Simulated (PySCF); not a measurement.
Isomers of CH6N2Si2, mass 102.007 u with the commonest isotopes. Level of theory: PBE0-D3(BJ)/def2-SVP geometry optimisation, gas phase (PySCF). One conformer each, none proved a minimum here; rigid rotors.

Question: Order these by rotational constant C, largest first.
A. `[N:1]#[C:2][SiH2:3][SiH2:4][NH2:5]` with C2–Si3–Si4–N5 -39°, Si3–Si4–N5–H -169° and 47°
B. `[N:1]#[C:2][SiH2:3][NH:4][SiH3:5]` with C2–Si3–N4–Si5 88°
C. `[N:1]#[C:2][Si@H:3]([NH2:4])[SiH3:5]` with C2–Si3–N4–H -77° and 66°

Answer: A (1493 MHz), C (1453 MHz), B (1288 MHz).

Question: Order these by rotational constant A, largest first.
A. `[N:1]#[C:2][SiH2:3][NH:4][SiH3:5]` with C2–Si3–N4–Si5 88°
B. `[N:1]#[C:2][SiH2:3][SiH2:4][NH2:5]` with C2–Si3–Si4–N5 -39°, Si3–Si4–N5–H -169° and 47°
C. `[N:1]#[C:2][Si@H:3]([NH2:4])[SiH3:5]` with C2–Si3–N4–H -77° and 66°

Answer: A (6349 MHz), B (4340 MHz), C (3641 MHz).

Question: Order these by radius of gyration √(Σ m r²/M), smallest first.
A. `[N:1]#[C:2][Si@H:3]([NH2:4])[SiH3:5]` with C2–Si3–N4–H -77° and 66°
B. `[N:1]#[C:2][SiH2:3][SiH2:4][NH2:5]` with C2–Si3–Si4–N5 -39°, Si3–Si4–N5–H -169° and 47°
C. `[N:1]#[C:2][SiH2:3][NH:4][SiH3:5]` with C2–Si3–N4–Si5 88°

Answer: B (1.857 Å), A (1.893 Å), C (1.997 Å).

```
            SMILES  point group  Ia (u·Å²)  Ib (u·Å²)  Ic (u·Å²)      κ  μa (D)  μb (D)  μc (D)
  N#C[SiH2][SiH2]N           C1     116.44     248.33     338.43  -0.62    2.92    0.97    0.21
  N#C[SiH2]N[SiH3]           C1      79.60     341.38     392.40  -0.92    2.92    2.13    0.66
N#C[Si@H](N)[SiH3]           C1     138.81     244.26     347.79  -0.44    2.45    2.61    0.27
```

Time and hardware: 3 timed runs behind this (PBE0-D3(BJ)/def2-SVP geometry optimisation; inputs of 11 atoms) needed 20 to 67 s of wall time each, on one thread of Arm Neoverse V1 or Intel Xeon 6975P-C (where recorded). Some hosts were shared with other jobs, which can slow a run.
